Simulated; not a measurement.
Fm25+, configuration [Xe] 4f14 5d7 (the NIST ground configuration).

All-electron calculation, scalar-relativistic Kohn-Sham, PBE, spin-polarised, spherical densities, finite nucleus; open shells are filled with parallel spins first (spin-orbit coupling, left out, can overturn this in heavy ions); Fermi nuclear charge, rms radius 5.89 fm (estimated from 0.836 A^(1/3) + 0.57 fm). Program: a radial shooting solver on a logarithmic mesh with Libxc functionals.

Energy parts (eV):
part                       energy
total                  -937689.85
kinetic                1147038.70
electron-nucleus      -2365162.82
Hartree                 294696.18
exchange-correlation    -14261.91

Orbitals (lengths in bohr, moments of r in powers of bohr; r(max) is where P^2 peaks):
| orbital | occ. | eigenvalue (eV) | <r> | <r^4> | <1/r> | r(max) |
|---|---|---|---|---|---|---|
| 1s up | 1 | -143205.3 | 0.01200 | 1.239e-07 | 143.7 | 0.006920 |
| 1s down | 1 | -143205.3 | 0.01200 | 1.239e-07 | 143.7 | 0.006920 |
| 2s up | 1 | -28194.84 | 0.05032 | 0.00001623 | 33.95 | 0.04225 |
| 2s down | 1 | -28193.84 | 0.05032 | 0.00001623 | 33.95 | 0.04225 |
| 2p up | 3 | -22792.74 | 0.04811 | 0.00001624 | 26.91 | 0.03708 |
| 2p down | 3 | -22791.86 | 0.04811 | 0.00001624 | 26.91 | 0.03708 |
| 3s up | 1 | -7779.033 | 0.1301 | 0.0005697 | 12.41 | 0.1203 |
| 3s down | 1 | -7778.589 | 0.1301 | 0.0005696 | 12.41 | 0.1203 |
| 3p up | 3 | -6306.901 | 0.1363 | 0.0007287 | 10.46 | 0.1253 |
| 3p down | 3 | -6306.422 | 0.1363 | 0.0007286 | 10.46 | 0.1253 |
| 3d up | 5 | -5190.860 | 0.1246 | 0.0005695 | 9.599 | 0.1028 |
| 3d down | 5 | -5190.089 | 0.1246 | 0.0005695 | 9.598 | 0.1029 |
| 4s up | 1 | -2531.444 | 0.2785 | 0.01090 | 5.457 | 0.2664 |
| 4s down | 1 | -2530.544 | 0.2786 | 0.01090 | 5.456 | 0.2665 |
| 4p up | 3 | -2049.884 | 0.3034 | 0.01576 | 4.690 | 0.2887 |
| 4p down | 3 | -2049.067 | 0.3033 | 0.01574 | 4.690 | 0.2887 |
| 4d up | 5 | -1623.364 | 0.3127 | 0.01910 | 4.238 | 0.2907 |
| 4d down | 5 | -1622.388 | 0.3126 | 0.01905 | 4.238 | 0.2908 |
| 4f up | 7 | -1194.328 | 0.3007 | 0.01864 | 3.909 | 0.2478 |
| 4f down | 7 | -1193.312 | 0.3005 | 0.01854 | 3.911 | 0.2478 |
| 5s up | 1 | -1035.250 | 0.5497 | 0.1549 | 2.608 | 0.5354 |
| 5s down | 1 | -1031.234 | 0.5488 | 0.1542 | 2.615 | 0.5346 |
| 5p up | 3 | -870.5522 | 0.6090 | 0.2354 | 2.270 | 0.5930 |
| 5p down | 3 | -865.9512 | 0.6085 | 0.2352 | 2.274 | 0.5922 |
| 5d up | 5 | -710.5370 | 0.6661 | 0.3469 | 2.013 | 0.6439 |
| 5d down | 2 | -705.8136 | 0.6663 | 0.3483 | 2.013 | 0.6432 |

The highest occupied level is 5d down at -705.81 eV. Summed over all electrons, <r^2> = 10.41 bohr^2, which gives a Langevin (diamagnetic) susceptibility term of -8.24 x 10^-6 cm^3/mol.

Cost: the run behind this took 0.29 s (wall time) on one thread (processor not recorded).
